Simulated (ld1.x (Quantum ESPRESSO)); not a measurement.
# Scattering properties, PAW potential for vanadium

```json
{
  "Element": "V",
  "Generator": "ld1.x (Quantum ESPRESSO) 7.5",
  "Type": "PAW",
  "Functional": "PBEsol",
  "Relativity": "scalar-relativistic",
  "Frozen core": "[Ne]",
  "Valence charge": "13",
  "Reference configuration": "3s2 3p6 3d3 4s1 4p0 (charge +1)",
  "Partial waves": "3s (bound): rcut 1.30, rcutus 1.65 bohr; 4s (bound): rcut 1.30, rcutus 1.65 bohr; 3p (bound): rcut 1.40, rcutus 1.65 bohr; 4p (bound, empty): rcut 1.40, rcutus 1.65 bohr; 3d (bound): rcut 1.00, rcutus 1.35 bohr; 3d channel at 0.45 Ry: rcut 1.00, rcutus 1.35 bohr",
  "Local potential": "all-electron potential smoothed inside 1.25 bohr (lloc = -1)",
  "Core correction": "Bessel-smoothed model core inside 1.00 bohr",
  "Augmentation charge": "BESSEL, radius 0.90 bohr"
}
```

The phase is arctan(r·u′/u) with u = r·R(r), unwrapped; energies in Ry, scanned from -8 to 5 Ry. A pole is an energy at which the radial function vanishes at the test radius. The pseudo phase is shifted by a multiple of π to meet the all-electron one at the reference energy, and phase errors are pseudo minus all-electron; the curves can meet again beyond the range given. Levels narrower than the energy grid can be missing from the lists of poles.

| channel | radius (bohr) | reference energy (Ry) | poles, all-electron | poles, pseudo | unbroken range about the reference energy with phases within 0.05 rad | phase error 1 Ry above the reference energy (rad) |
| --- | --- | --- | --- | --- | --- | --- |
| s | 1.79 | -0.80 | -5.29 | -5.29 | the whole range | +0.000 |
| p | 1.79 | -0.50 | -3.19 | -5.13, -3.21 | -4.1 to 1.5 | -0.005 |
| d | 1.79 | -0.93 | 0.09 | 0.09 | the whole range | +0.000 |

The ghost test of this file was not conclusive. Its overlap operator is not positive definite in a basis up to 400 Ry (lowest eigenvalue p -1.11), so the file is unfit for use: the generalised eigenproblem breaks down once the basis is large enough, and its test numbers describe a broken file.

Phases in the p channel:

| E (Ry) | all-electron | pseudo |
| --- | --- | --- |
| -8.00 | 1.329 | 4.488 |
| -7.52 | 1.314 | 4.478 |
| -7.04 | 1.296 | 4.466 |
| -6.56 | 1.273 | 4.454 |
| -6.08 | 1.241 | 4.444 |
| -5.60 | 1.191 | 4.473 |
| -5.12 | 1.100 | 0.269 |
| -4.64 | 0.863 | 0.707 |
| -4.16 | -0.235 | -0.298 |
| -3.68 | -1.329 | -1.330 |
| -3.20 | -1.568 | -1.573 |
| -2.72 | -1.666 | -1.671 |
| -2.24 | -1.726 | -1.729 |
| -1.76 | -1.772 | -1.774 |
| -1.28 | -1.813 | -1.815 |
| -0.80 | -1.856 | -1.856 |
| -0.32 | -1.903 | -1.903 |
| 0.16 | -1.961 | -1.962 |
| 0.64 | -2.035 | -2.042 |
| 1.12 | -2.137 | -2.159 |
| 1.60 | -2.290 | -2.349 |
| 2.08 | -2.532 | -2.685 |
| 2.56 | -2.915 | -3.229 |
| 3.04 | -3.405 | -3.782 |
| 3.52 | -3.825 | -4.129 |
| 4.00 | -4.098 | -4.324 |
| 4.48 | -4.267 | -4.441 |
| 4.96 | -4.377 | -4.520 |

Run time: the run behind this took 1.5 s on one thread (processor not recorded).
